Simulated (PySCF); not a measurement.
## Which is lower?

The two ends of one reaction step of CH8BNS, closed shell (PBE0-D4/def2-TZVP).

A:

B1  (-1.161, -0.501, 0.040)
S2  (-0.503, -1.884, 1.151)
H3  (-1.173, -0.768, -1.138)
H4  (-2.225, -0.132, 0.479)
H5  (-0.099, 0.987, 1.189)
N6  (-0.179, 0.794, 0.194)
C7  (1.162, 0.636, -0.386)
H8  (0.378, -2.448, 0.311)
H9  (-0.651, 1.591, -0.228)
H10  (1.642, -0.207, 0.108)
H11  (1.055, 0.412, -1.446)
H12  (1.763, 1.536, -0.252)
(Å)

B:

```
atom    x (Å)    y (Å)    z (Å)
  B1  -1.1958  -0.2147  -0.9142
  S2   0.0328  -1.2000   2.6757
  H3  -0.7698  -1.3177  -1.1103
  H4  -2.3656   0.0341  -0.9476
  H5  -0.4780  -0.3284   1.7899
  N6  -0.3037   0.8029  -0.6242
  C7   1.1374   0.7037  -0.5556
  H8   0.0295  -2.1877   1.7676
  H9  -0.6565   1.7347  -0.4663
 H10   1.4311  -0.3283  -0.7455
 H11   1.6162   1.3432  -1.3031
 H12   1.5134   0.9874   0.4315
```

Computed with PySCF 2.14 with density fitting (its default auxiliary sets; JK sets also for MP2 and CCSD(T)) (basis: def2-TZVPP); correlated methods freeze the cores. B3LYP uses VWN-RPA correlation.

Task: Which structure is lower at CCSD(T), and by how much? (To be estimated.)

Result: Computed: A, by 0.425 eV (electronic energy, against the other). By their contacts, A is CH₈BNS ([CH3][NH2][BH2][SH]) and B is a complex of CH₆BN ([BH2][NH][CH3]) + H₂S.

All methods give the same order:

```tsv
method	E(B) − E(A) (eV)
SPW92	0.750
PBE-D4	0.494
r2SCAN-D4	0.482
PBE0-D4	0.544
B3LYP-D4	0.311
BHLYP-D4	0.343
wB97M-V	0.418
HF	0.088
MP2	0.509
CCSD	0.384
CCSD(T)	0.425
```

T1 diagnostic: at most 0.012.

Labels in which every atom is bracketed show which atoms are joined, not bond orders.

For scale, one of the runs: CCSD(T)/def2-TZVPP, 247 basis functions, launched by `OMP_NUM_THREADS=4 python run.py`. Time: 16 min of wall clock on 4 CPU threads of an Arm Neoverse V2; the host was shared. Peak host memory: 5 GiB.
